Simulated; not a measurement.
Input:

```yaml
crystal:
  periodic: [false, false, false]
  atoms:
    - { symbol: Si, position_ang: [-0.8576, -0.0398, -1.0658] }
    - { symbol: "N", position_ang: [0.2972, -1.8035, -0.8287] }
    - { symbol: H, position_ang: [-1.2548, -0.4219, -2.4395] }
    - { symbol: H, position_ang: [-2.0849, -0.0825, -0.2825] }
    - { symbol: "N", position_ang: [0.1464, 1.2961, -1.4408] }
    - { symbol: H, position_ang: [0.4818, -1.1552, 0.3249] }
    - { symbol: O, position_ang: [0.0364, -0.0555, 0.8024] }
    - { symbol: Si, position_ang: [0.385, 0.6311, 2.2051] }
    - { symbol: H, position_ang: [-0.2047, -2.6729, -0.7704] }
    - { symbol: H, position_ang: [1.1078, -1.886, -1.4162] }
    - { symbol: H, position_ang: [-0.0601, 1.847, -2.256] }
    - { symbol: H, position_ang: [0.526, 1.8583, -0.6997] }
    - { symbol: H, position_ang: [1.7466, 1.1857, 2.1531] }
    - { symbol: H, position_ang: [0.3086, -0.4067, 3.2391] }
    - { symbol: H, position_ang: [-0.5738, 1.7058, 2.4749] }
basis:
  gaussian: { orbitals: cc-pVDZ }
hamiltonian:
  xc: pbe
  dispersion: d4
relax:
  f_tol: 0.15
  max_steps: 25
  restrain:
    - { distance: [0, 6], at: 1.77, k: 30.0 }
    - { distance: [5, 1], at: 1.02, k: 30.0 }
    - { distance: [0, 1], at: 3.12, k: 30.0 }
    - { distance: [5, 6], at: 2.27, k: 30.0 }
```

Launched with:

```bash
$ dft run input.yaml --threads 4 --pin off --max-ram 5120MiB --backend cpu --events-out ev --progress --plain --runs-dir out
```

Hardware: 4 threads of Arm Neoverse N1, on a shared host.

Roughly how long does this run take, and how much memory?

52 s, with a peak of 0.2 GiB, for 18 ionic steps.
